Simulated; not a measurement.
Consider the formal exchange of groups at a Ga–O bond: `[OH][GaH][GeH3]` + `OBC(F)Cl` → `O[BH][GaH][GeH3]` + `OC(F)Cl`.

Gas-phase electronic energies from the program, PBE0-D4/def2-TZVP geometries. CCSD(T)/CBS is the MP2 limit (def2-TZVPP, def2-QZVPP) plus CCSD(T) − MP2 in def2-TZVPP, frozen cores. Functionals use def2-TZVPP. B3LYP here is the variant with VWN-RPA as its local correlation; programs differ in this. For Ga, Ge outer-core shells are correlated without core-valence functions, which leaves a few kJ/mol of doubt a bond. Scalar relativity is left out up to krypton. Each species was taken in one conformer, which may not be the lowest.

CCSD(T)/CBS gives +136.7 kJ/mol.

Problem. Another level gave +118.4 kJ/mol. Which?
A. B3LYP-D4/def2-TZVPP
B. LDA (SPW92)/def2-TZVPP
C. MP2/def2-TZVPP
D. B2PLYP/def2-TZVPP

Solution. B. LDA (SPW92) 118.4, B3LYP-D4 132.0, MP2/def2-TZVPP 143.1, B2PLYP 137.6 kJ/mol.

Problem. What do rigid-rotor, harmonic-oscillator terms from PBE0-D4/def2-TZVP frequencies (298.15 K, 1 bar) make of the CCSD(T)/CBS value? (Best estimate.)

Solution. Computed: ΔZPE = +0.1 kJ/mol, ΔH = +137.5 kJ/mol, ΔS = 10 J/(mol·K), ΔG = +134.6 kJ/mol. Modes under 50 cm⁻¹ make the entropy rough.

Largest T1 diagnostic among the species: 0.014.

At CCSD(T), def2-SVP lies −6.6 kJ/mol from the extrapolated value and def2-TZVPP −2.0 kJ/mol. Leaving LDA and LC-ωPBE aside and taking each functional with its dispersion term where it has one, the values, not all of them listed here, spread over 16.9 kJ/mol, from HSE06-D4 to B2PLYP. In def2-TZVPP, CCSD(T) changes the Hartree–Fock value by +4.1 kJ/mol (the triples alone add +0.7 kJ/mol) and MP2 changes it by +12.6 kJ/mol.

CCSD(T)/CBS has its own doubt, a few kJ/mol and more with outer-core shells, so smaller differences from it don't rank the levels.

Wall times of runs on species here (6 to 10 atoms): LC-wPBE/def2-TZVPP single point (4 runs), 1.2 to 3.1 s each; PBE0-D4/def2-TZVPP single point (4 runs), 1.4 to 3.6 s each; CCSD(T)/def2-SVP single point (4 runs), 1.2 to 5.5 s each; MP2/def2-QZVPP single point (4 runs), 8.5 to 22 s each; PBE0-D4/def2-TZVP vibrational analysis (4 runs), 47 s to 2.3 min each; CCSD(T)/def2-TZVPP single point (4 runs), 29 s to 2.1 min each. They ran on 2 to 4 threads of various AMD EPYC and Arm Neoverse processors (where recorded). Some hosts were shared, so the times are rough. The program was a development build.
